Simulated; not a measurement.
Correlation energies from several functionals, in hartree. Species: Gd18+ [Kr] 4d10; Br2+ [Ar] 3d10 4s2 4p3. Calculated with a radial shooting solver on a logarithmic mesh with Libxc functionals: non-relativistic Kohn-Sham, exchange-only PBE, spin-polarised, spherical densities, point nucleus. Every spin shell is full or empty, so the densities are truly spherical. Functionals are evaluated on that one density, not self-consistently.

[
 {"functional": "PW92", "Gd18+": "-5.1174", "Br2+": "-3.0362"},
 {"functional": "VWN5", "Gd18+": "-5.1384", "Br2+": "-3.0508"},
 {"functional": "Wigner", "Gd18+": "-2.5313", "Br2+": "-1.6897"},
 {"functional": "Chachiyo", "Gd18+": "-5.0674", "Br2+": "-2.9907"},
 {"functional": "PBE", "Gd18+": "-2.7597", "Br2+": "-1.6075"},
 {"functional": "PBEsol", "Gd18+": "-3.1171", "Br2+": "-1.8411"},
 {"functional": "LYP", "Gd18+": "-2.5324", "Br2+": "-1.6033"},
 {"functional": "P86", "Gd18+": "-3.1884", "Br2+": "-1.8295"},
 {"functional": "PW91", "Gd18+": "-3.0155", "Br2+": "-1.7493"},
 {"functional": "OP (B88)", "Gd18+": "-2.5171", "Br2+": "-1.5423"},
 {"functional": "TPSS", "Gd18+": "-2.7620", "Br2+": "-1.6107"},
 {"functional": "r2SCAN", "Gd18+": "-2.7310", "Br2+": "-1.6267"}
]

Timing: two timed runs behind this needed 0.18 s of wall time each, on one thread of AMD EPYC 7R43. The hosts were shared, so the times are rough.
